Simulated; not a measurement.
The multiplicity was assumed; other spin states weren't computed.

Cartesian coordinates (Å):
```xyz
18

Cu     0.0007    -0.0022     1.2344
Cu    -0.0008     0.0021    -1.2344
O      1.9649    -0.0031     1.1297
O      1.9636     0.0005    -1.1313
C      2.5191    -0.0007    -0.0011
H      3.6314     0.0007    -0.0017
O      0.0032     1.9624     1.1335
O      0.0021     1.9662    -1.1275
C      0.0044     2.5191     0.0039
H      0.0081     3.6314     0.0058
O     -1.9637    -0.0008     1.1321
O     -1.9652     0.0034    -1.1290
C     -2.5192     0.0008     0.0019
H     -3.6315    -0.0004     0.0027
O     -0.0019    -1.9664     1.1268
O     -0.0035    -1.9624    -1.1343
C     -0.0042    -2.5192    -0.0047
H     -0.0075    -3.6315    -0.0067
```
Charge 0, spin multiplicity 3.

Question: What is the computed highest occupied spin orbital, total energy and dipole moment (PBE0-D3(BJ)/def2-TZVP // r2SCAN-D4/def2-SVP run with an electronic-structure code)?

Answer: 
```json
{
 "highest_occupied_spin_orbital": "-7.73 eV",
 "total_energy": "-4036.8921 Ha",
 "dipole_moment": "0.00 D"
}
```
